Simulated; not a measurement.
One change: `CS[S][SnH3]` becomes `CSSS`.

PBE0-D4/def2-TZVP geometries, multiplicity 1. Each molecule was computed in one conformer, which needn't be the lowest.

Elements past krypton have def2 core potentials.

| property | `CS[S][SnH3]` |
| --- | --- |
| LUMO energy (PBE/def2-TZVPP) / eV | -1.68 |
| zero-point energy (PBE0-D4/def2-TZVP) / kJ/mol | 159.6 |
| LUMO energy (B3LYP/def2-TZVPP) / eV | -1.01 |
| HOMO–LUMO gap (PBE0/def2-TZVPP) / eV | 5.77 |
| LUMO energy (ωB97M-V/def2-TZVPP) / eV | 0.90 |
| HOMO energy (PBE0/def2-TZVPP) / eV | -6.54 |

(1) What does the change do to each property? (An estimate is asked.)

Answers

(1) The program gave:
```csv
property,`CSSS`,shift
LUMO energy (PBE/def2-TZVPP) / eV,-1.95,-0.27
zero-point energy (PBE0-D4/def2-TZVP) / kJ/mol,130.8,-28.8
LUMO energy (B3LYP/def2-TZVPP) / eV,-1.23,-0.22
HOMO–LUMO gap (PBE0/def2-TZVPP) / eV,5.99,0.22
LUMO energy (ωB97M-V/def2-TZVPP) / eV,1.06,0.16
HOMO energy (PBE0/def2-TZVPP) / eV,-7.01,-0.47
```

With PBE0 the HOMO falls by 0.47 eV and the LUMO falls by 0.24 eV, so the gap widens by about 0.23 eV. PBE moves the HOMO by -0.41 eV and ωB97M-V by -0.52 eV. The zero-point energy changes by -28.8 kJ/mol with -6 modes.

B3LYP here is the variant with VWN-RPA as its local correlation; programs differ in this.

Positive LUMOs are unbound, so they and the gaps depend on the basis.

Wall-clock times of runs on species here (8 to 10 atoms): PBE0-D4/def2-TZVPP single point (2 runs), 3.8 to 4.5 s each; B97M-V/def2-TZVPP single point (2 runs), 8 to 12 s each; PBE0-D4/def2-TZVP relaxation (2 runs), 34 to 35 s each; PBE0-D4/def2-TZVP vibrational analysis (2 runs), 2.3 to 2.7 min each. They ran on 2 to 4 threads of Arm Neoverse V1 or Intel Xeon Platinum 8259CL. The hosts were shared, and the program was a development build.
